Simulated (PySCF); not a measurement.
**[Eu(MeCN)]2+ at several levels of theory**

Computed with PySCF 2.14.0 (density fitting, no spin-orbit coupling) at the geometry relaxed with PBE0:

```xyz
7
[Eu(MeCN)]2+ (singlet in the valence; each metal's 4f electrons, 7 of them, lie in its core potential, out of spins and levels)
Eu    0.0000    0.0000   -0.6212
N     0.0000    0.0000    1.8245
C     0.0000    0.0000    2.9878
C    -0.0001    0.0000    4.4227
H    -1.0390    0.0000    4.7927
H     0.5194   -0.8998    4.7927
H     0.5194    0.8998    4.7927
```

```json
{"level": "PBE0", "basis": "Eu lcecp-0-SVP with ECP53, N def2-SVP, C def2-SVP, H def2-SVP", "state": "singlet", "HOMO (eV)": "–", "gap (eV)": "–", "charge on Eu1 (e)": "1.72", "population of f-type functions on Eu1 (polarisation alone where 4f lies in the core)": "0.01", "dipole about the centre of mass (D)": "2.06", "largest force component (eV/Å)": "0.00"}
{"level": "CAM-B3LYP", "basis": "the same", "state": "singlet", "HOMO (eV)": "–", "gap (eV)": "–", "charge on Eu1 (e)": "1.72", "population of f-type functions on Eu1 (polarisation alone where 4f lies in the core)": "0.01", "dipole about the centre of mass (D)": "1.91", "largest force component (eV/Å)": "0.73"}
{"level": "TPSS", "basis": "the same", "state": "singlet", "HOMO (eV)": "–", "gap (eV)": "–", "charge on Eu1 (e)": "1.70", "population of f-type functions on Eu1 (polarisation alone where 4f lies in the core)": "0.01", "dipole about the centre of mass (D)": "2.20", "largest force component (eV/Å)": "1.18"}
```

In the lcecp rows the 4f levels are missing from HOMO and gap, and the state counts the valence alone.

Charges are Mulliken's, which hang on the basis. The relaxation used the grid (50, 194), these runs (75, 302) or, all-electron (x2c bases, spin-free X2C Hamiltonian), (99, 590).

Q: What does PBE0 with Eu lcecp-0-TZVP with ECP53, N def2-TZVP, C def2-TZVP, H def2-TZVP give here?

A: state singlet, charge on Eu1 (e) 1.81, population of f-type functions on Eu1 (polarisation alone where 4f lies in the core) 0.01, dipole about the centre of mass (D) 2.20, largest force component (eV/Å) 0.93. Time: 8.9 s on 2 threads of Intel(R) Xeon(R) Platinum 8488C (Sapphire Rapids) (shared host), from free ions and atoms.

An lcecp potential fixes the number of 4f electrons, so in runs with it no electron can move into or out of that shell.
